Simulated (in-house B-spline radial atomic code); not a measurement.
The meitnerium ion Mt¹⁵⁺: [Ne] 3s2 (3p1/2)2 (3p3/2)3 3d10 4s2 4p6 4d10 4f14 5s2 5p6 5d10 5f9 6s2 6p6 (with a hole in an inner shell)

Level of theory: Dirac-Hartree-Fock, average of the jj configuration, Fermi nucleus of rms radius 6.01962 fm; calculated with an all-electron radial atomic-structure program (B-spline basis).

Effective charges: Z_r = [3n² - l(l+1)]/(2<r>) from the radius, Z_e = n√(-2ε) from the energy, and Slater's rules. Values are occupation-weighted means over j. An effective charge above Z reflects the relativistic contraction of the inner shells.

```
shell  electrons   ε (eV)  <r> (bohr)     Z_r     Z_e  Slater
   1s          2  -179290     0.01034  145.05  114.79  108.70
   2s          2   -36523     0.04242  141.43  103.62  104.85
   2p          6   -29271      0.0418  119.63   92.77  104.85
   3s          2   -10087      0.1118  120.77   81.69   98.10
   3p          5  -8252.9      0.1175  106.36   73.89   98.10
   3d         10  -6356.3      0.1117   94.03   64.84   88.85
   4s          2  -3132.6      0.2393  100.29   60.69   82.10
   4p          6  -2461.5      0.2619   87.83   53.80   82.10
   4d         10  -1812.3      0.2736   76.76   46.17   70.85
   4f         14    -1269      0.2599   69.26   38.63   59.45
   5s          2  -1035.5      0.4747   78.99   43.62   52.35
   5p          6  -803.89      0.5337   68.39   38.43   52.35
   5d         10  -563.42      0.6026   57.25   32.18   38.85
   6s          2  -400.63      0.9194   58.73   32.56   24.60
   5f          9  -358.41      0.6867   45.87   25.66   29.20
   6p          6   -320.2       1.052   50.40   29.11   24.60
```

The least bound orbital is 6p3/2 at -302.7 eV, and it is also the most diffuse (<r> = 1.098 bohr). The part-filled 3p shell lies below the filled 6p shell in orbital energy.

For the 1s electron the small component carries 19.2 % of the norm, the zero-frequency Breit interaction raises the level by 944.3 eV, self-energy by 733.9 eV, and vacuum polarisation lowers it by 244 eV.

The calculation behind this took 1.2 s of wall time on one thread (processor not recorded).
